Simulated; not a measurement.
All-electron atom: Pu28+ in [Kr] 4d10 4f14 5s2 5p4.

Method: Dirac Kohn-Sham, Wu-Cohen GGA, spin-unpolarised, spherical densities, point nucleus; open shells fill j = l - 1/2 first; computed with a radial shooting solver on a logarithmic mesh with Libxc functionals.

Energy parts (eV):
| part | energy |
|---|---|
| total | -799064.65 |
| kinetic | 995089.87 |
| electron-nucleus | -2025960.38 |
| Hartree | 244501.75 |
| exchange-correlation | -12695.89 |

Orbitals (lengths in bohr, moments of r in powers of bohr; r(90%) holds 90 % of the orbital's charge):
orbital  occ.  eigenvalue (eV)      <r>  r(90%)
1s1/2       2        -122870.3  0.01320  0.0245
2s1/2       2        -23757.86  0.05461  0.0866
2p1/2       2        -22948.31  0.04411  0.0749
2p3/2       4        -18681.18  0.05462  0.0888
3s1/2       2        -6595.250   0.1422   0.210
3p1/2       2        -6228.922   0.1335   0.202
3p3/2       4        -5237.550   0.1523   0.228
3d3/2       4        -4665.740   0.1311   0.204
3d5/2       6        -4466.828   0.1366   0.211
4s1/2       2        -2237.322   0.3071   0.440
4p1/2       2        -2071.079   0.3048   0.442
4p3/2       4        -1805.600   0.3406   0.491
4d3/2       4        -1543.145   0.3351   0.495
4d5/2       6        -1494.083   0.3455   0.509
4f5/2       6        -1149.269   0.3286   0.504
4f7/2       8        -1135.913   0.3335   0.511
5s1/2       2        -1011.353   0.5996   0.837
5p1/2       2        -941.0802   0.6129   0.860
5p3/2       2        -860.8167   0.6677   0.934

The highest occupied level is 5p3/2 at -860.82 eV. The density falls to 0.001 e/bohr^3 at r = 1.44 bohr. Summed over all electrons, <r^2> = 7.144 bohr^2, which gives a Langevin (diamagnetic) susceptibility term of -5.66 x 10^-6 cm^3/mol. For comparison, the ionisation energy in NIST's Atomic Spectra Database is 890 eV (theoretical). In exact Kohn-Sham theory the highest level is minus the ionisation energy; the functional's error, spin-orbit coupling or QED terms that a run lacks, the filling of open shells and the uncertainty of a tabulated value can all part the two.

Beside tabulated values, note that spin-unpolarised runs miss the spin-polarisation part of the exchange energy of open shells.

Timing: the run behind this took 0.2 s of wall time on one thread of Arm Neoverse N1. The host was shared with other jobs.
